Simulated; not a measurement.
Neutral rutherfordium inside a hard spherical wall (all orbitals vanish at R), configuration held at [Rn] 5f14 6d2 7s2 and not refilled when levels cross. All-electron calculation, scalar-relativistic Kohn-Sham, PBE, spin-polarised, spherical densities, point nucleus; open shells are filled with parallel spins first (spin-orbit coupling, left out, can overturn this in heavy ions). Program: a radial shooting solver on a logarithmic mesh with Libxc functionals. Eigenvalues in eV for spin up, with the zero of energy where the potential of the charges vanishes at infinity; a dash marks a level that is unbound or too diffuse for the functional's potential to be trusted. A positive occupied level is held by the wall or, in an anion where self-interaction has pushed it up, behind a barrier. The pressure on the wall is -dE/dV.

\begin{tabular}{lrrrrrrrrr}
R (bohr) & E (hartree) & kinetic (hartree) & e(6p) & e(5f) & e(7s) & e(6d) & e(7p, empty) & e(7d, empty) & pressure (GPa) \\ \hline
free & -38524.8073 & 48611.139 & -33.546 & -17.383 & -6.228 & -2.484 & -1.361 & - & 0 \\
20 & -38524.8073 & 48611.139 & -33.546 & -17.383 & -6.228 & -2.484 & -1.360 & 0.683 & < 0.0001 \\
12 & -38524.8072 & 48611.140 & -33.525 & -17.362 & -6.214 & -2.467 & -1.295 & 1.880 & 0.00228 \\
10 & -38524.8063 & 48611.148 & -33.449 & -17.284 & -6.162 & -2.402 & -1.125 & 2.998 & 0.0247 \\
8 & -38524.7991 & 48611.202 & -33.096 & -16.919 & -5.904 & -2.095 & -0.484 & 5.521 & 0.318 \\
7 & -38524.7833 & 48611.306 & -32.589 & -16.393 & -5.497 & -1.642 & 0.391 & 8.065 & 1.23 \\
6 & -38524.7360 & 48611.575 & -31.562 & -15.315 & -4.541 & -0.674 & 2.283 & 12.593 & 5.11 \\
3.5 & -38523.3571 & 48617.632 & -22.151 & -4.838 & 12.351 & 11.296 & 30.789 & 59.685 & 398 \\
3 & -38521.6713 & 48624.885 & -15.697 & 2.411 & 28.568 & 20.814 & 54.974 & 92.996 & 1350 \\
2 & -38501.9944 & 48702.862 & 35.002 & 49.488 & 162.46 & 93.411 & 226.86 & 301.80 & 31700 \\
1.5 & -38438.6228 & 48928.924 & 164.54 & 137.33 & 462.26 & 262.89 & 577.28 & 691.21 & 268000 \\
\end{tabular}

Run times: 11 timed runs behind this needed 0.39 to 0.49 s of wall time each (median 0.45 s), on one thread (processor not recorded).
